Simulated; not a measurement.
Results of a calculation; reference values are marked as such.
Polarisability of neutral americium, [Rn] 5f7 7s2, at imaginary frequency. Level of theory: scalar-relativistic Kohn-Sham, LDA (Slater exchange, Perdew-Wang correlation), spin-unpolarised, spherical densities, finite nucleus; Fermi nuclear charge, rms radius 5.9048 fm (a radial shooting solver on a logarithmic mesh with Libxc functionals). Response by self-consistent Sternheimer equations with the Hartree and adiabatic LDA kernel, the relativistic mass of each level held fixed and spin-orbit coupling left out.

w (hartree)  alpha1(iw) (bohr^3)
0.00266                    132.4
0.0143                     131.0
0.0360                     123.9
0.0697                     105.9
0.118                      78.52
0.186                      51.72
0.280                      32.38
0.413                      20.40
0.605                      13.18
0.892                      8.567
1.35                       5.341
2.12                       3.025
3.59                       1.465
6.94                      0.5399
17.5                      0.1188

Static values: alpha1 = 132.4 bohr^3 (19.62 angstrom^3; uncoupled 286.2). Recommended static value: 131 bohr^3 (Schwerdtfeger and Nagle, 2023 table).

Beside tabulated values, note that spin-unpolarised runs miss the spin-polarisation part of the exchange energy of open shells.

Cost: the run behind this took 2.2 s on one thread (processor not recorded).
